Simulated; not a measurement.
The pair A = CH2O (SMILES C=O) (first 4 atoms), B = CHN (SMILES C#N); geometry from B3LYP-D3(BJ)/def2-TZVP.
(charge 0, multiplicity 1):
```xyz
7

C      0.574    -0.034    -0.125
O      0.111     0.854     0.541
H      0.637     0.042    -1.225
H      0.959    -0.966     0.328
C      0.059     0.375     3.616
N      0.116     0.038     4.711
H      0.013     0.674     2.583
```

Codes used: unnamed code (Gaussian basis) for Hartree–Fock, density functionals and correlated methods. Each number belongs to the level named beside it.

Total energies (hartree), monomers frozen at their geometry in the pair:

```json
[
 {"structure": "AB", "HF/aug-cc-pVDZ": "-206.7803566", "PBE/def2-TZVPPD": "-207.7752933", "B3LYP/def2-TZVPPD": "-208.0273156"},
 {"structure": "A in the pair's basis", "HF/aug-cc-pVDZ": "-113.8857427", "PBE/def2-TZVPPD": "-114.4209173", "B3LYP/def2-TZVPPD": "-114.5559652"},
 {"structure": "B in the pair's basis", "HF/aug-cc-pVDZ": "-92.8880852", "PBE/def2-TZVPPD": "-93.3476694", "B3LYP/def2-TZVPPD": "-93.4649122"},
 {"structure": "A", "HF/aug-cc-pVDZ": "-113.8853942", "PBE/def2-TZVPPD": "-114.4208764", "B3LYP/def2-TZVPPD": "-114.5559249"},
 {"structure": "B", "HF/aug-cc-pVDZ": "-92.8878886", "PBE/def2-TZVPPD": "-93.3476178", "B3LYP/def2-TZVPPD": "-93.4648724"}
]
```

Q: Work out the interaction energy without and with the counterpoise correction, and the superposition error, for each level.

A: 
E(AB) − E(A) − E(B), times 627.509 kcal/mol, with the monomers in their own basis and then in the pair's basis:
- HF/aug-cc-pVDZ: -4.44 uncorrected, -4.10 corrected; the monomers gain 0.34 kcal/mol from borrowed functions
- PBE/def2-TZVPPD: -4.27 uncorrected, -4.21 corrected; the monomers gain 0.06 kcal/mol from borrowed functions
- B3LYP/def2-TZVPPD: -4.09 uncorrected, -4.04 corrected; the monomers gain 0.05 kcal/mol from borrowed functions

The program is a quantum-chemistry and plane-wave code.
